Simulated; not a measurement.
Reactions of C2H5NOSi (`O[SiH2]C1=NC1`).

Program: an electronic-structure code. Geometries: PBE0-D4/def2-TZVP. ΔE: electronic, gas phase. CBS: MP2 limit from def2 TZ/QZ plus the TZ coupled-cluster correction, frozen cores. This one scheme is used for every species. DFT in def2-TZVPP. Elements past krypton have def2 core potentials. For Ge, I, Se outer-core shells are correlated without core-valence functions, which leaves a few kJ/mol of doubt a bond. Scalar relativity is left out up to krypton. One conformer a species, not always the lowest.

```json
{"reaction": "`O[SiH2]C1=NC1` + `C[SiH2]N` → `C[SiH2]N[SiH2]O` + `C1=NC1`", "PBE0-D4 (kJ/mol)": "-52", "MP2/CBS(def2) (kJ/mol)": "-57"}
{"reaction": "`O[SiH2]C1=NC1` + HI → `I[SiH2]C1=NC1` + H₂O", "PBE0-D4 (kJ/mol)": "1", "MP2/CBS(def2) (kJ/mol)": "-5"}
{"reaction": "`O[SiH2]C1=NC1` → `C1=NC1` + `O[SiH]`", "PBE0-D4 (kJ/mol)": "216", "MP2/CBS(def2) (kJ/mol)": "226"}
{"reaction": "`O[SiH2]C1=NC1` + `O[Si](O)(O)O` → `O[SiH2]O[Si](O)(O)O` + `C1=NC1`", "PBE0-D4 (kJ/mol)": "-103", "MP2/CBS(def2) (kJ/mol)": "-110"}
{"reaction": "`O[SiH2]C1=NC1` + H₂Se → `[SeH]C1=NC1` + `O[SiH3]`", "PBE0-D4 (kJ/mol)": "41", "MP2/CBS(def2) (kJ/mol)": "41"}
{"reaction": "`O[SiH2]C1=NC1` → `OC1=NC1` + `[SiH2]`", "PBE0-D4 (kJ/mol)": "373", "MP2/CBS(def2) (kJ/mol)": "411"}
{"reaction": "`O[SiH2]C1=NC1` → `CO[SiH2]C#N`", "PBE0-D4 (kJ/mol)": "-108", "MP2/CBS(def2) (kJ/mol)": "-129"}
{"reaction": "`O[SiH2]C1=NC1` + H₂ → `C1=NC1` + `O[SiH3]`", "PBE0-D4 (kJ/mol)": "6", "MP2/CBS(def2) (kJ/mol)": "13"}
{"reaction": "`O[SiH2]C1=NC1` + `C=[CH][GeH2][OH]` → `O[SiH2]/C=[CH]\\[GeH2][OH]` + `C1=NC1`", "PBE0-D4 (kJ/mol)": "18", "MP2/CBS(def2) (kJ/mol)": "19"}
{"reaction": "`O[SiH2]C1=NC1` + H₂ → `[SiH3]C1=NC1` + H₂O", "PBE0-D4 (kJ/mol)": "66", "MP2/CBS(def2) (kJ/mol)": "78"}
```

Give the CCSD(T)/CBS values in the same order. (Estimate.)

The program gave: -57, 3, 208, -111, 46, 385, -132, 6, 18, 71 kJ/mol.

Largest T1 diagnostic: 0.016, for `O[SiH]`.

Wall times of runs on species here (2 to 14 atoms): PBE0-D4/def2-TZVPP single point (20 runs), 0.05 to 7 s each on 2 to 4 threads, plus one NVIDIA H100 GPU for 3 of the runs; PBE0-D4/def2-TZVP vibrational analysis (14 runs), 0.15 s to 4.1 min each on 2 to 4 threads. They ran on various AMD EPYC, Arm Neoverse and Intel Xeon processors (where recorded). Some hosts and some GPUs were shared with other jobs. The program was a development build.
